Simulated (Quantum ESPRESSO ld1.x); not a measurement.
All-electron atom: Fr3+ in [Hg] 6p4.

Method: non-relativistic Kohn-Sham, LDA (Slater exchange, VWN5 correlation), spin-polarised, spherical densities, point nucleus; open shells are filled with parallel spins first; relativity is left out, which matters for an element this heavy; computed with ld1.x of Quantum ESPRESSO 7.5.

Energy parts (eV):
| part | energy |
|---|---|
| total | -611391.91 |
| kinetic | 611210.33 |
| electron-nucleus | -1450224.23 |
| Hartree | 238177.97 |
| exchange-correlation | -10555.98 |

Orbitals (lengths in bohr, moments of r in powers of bohr; <r^-3> diverges for s and p1/2):
orbital  occ.  eigenvalue (eV)       <r^4>   <1/r>  <r^-3>
1s up       1         -89369.6   4.115e-07   86.40       -
1s down     1         -89369.5   4.115e-07   86.40       -
2s up       1         -15312.8  0.00006504   20.43       -
2s down     1         -15312.7  0.00006504   20.43       -
2p up       3         -14787.2  0.00004043   20.48   23600
2p down     3         -14787.1  0.00004043   20.48   23600
3s up       1         -3781.33    0.002136   7.996       -
3s down     1         -3781.29    0.002136   7.996       -
3p up       3         -3526.84    0.001864   7.961    5268
3p down     3         -3526.80    0.001864   7.961    5268
3d up       5         -3050.05    0.001207   7.906   951.8
3d down     5         -3050.01    0.001207   7.906   951.8
4s up       1         -921.395     0.04364   3.572       -
4s down     1         -921.327     0.04363   3.572       -
4p up       3         -806.758     0.04560   3.493    1315
4p down     3         -806.687     0.04559   3.493    1315
4d up       5         -593.538     0.04953   3.332   215.3
4d down     5         -593.464     0.04952   3.332   215.3
4f up       7         -300.692     0.05829   3.064   52.65
4f down     7         -300.617     0.05826   3.064   52.66
5s up       1         -204.149      0.8746   1.604       -
5s down     1         -203.966      0.8722   1.604       -
5p up       3         -162.320       1.113   1.508   285.3
5p down     3         -162.117       1.108   1.509   285.6
5d up       5         -91.1484       2.160   1.286   36.36
5d down     5         -90.8362       2.125   1.289   36.54
6s up       1         -48.2362       22.72  0.6751       -
6s down     1         -46.9505       22.84  0.6771       -
6p up       3         -37.0569       36.30  0.5993   45.61
6p down     1         -35.7547       37.29  0.5981   45.54
6d up       0         -20.9579       115.4  0.4484   4.326
5f up       0         -20.4308       32.32  0.7161   2.777
6d down     0         -19.9377       127.5  0.4378   4.041
5f down     0         -19.4871       33.13  0.7235   2.872
7s up       0         -17.5895       395.3  0.3275       -
7s down     0         -17.1676       421.3  0.3212       -
7p up       0         -14.1291       667.4  0.2891   11.82
7p down     0         -13.8225       714.0  0.2838   11.36

The highest occupied level is 6p down at -35.755 eV. The density falls to 0.001 e/bohr^3 at r = 3.84 bohr. Spin moment in Bohr magnetons: 2. Virial ratio -V/T = 2.00030.

Timing: the run behind this took 0.63 s of wall time on one thread (processor not recorded).
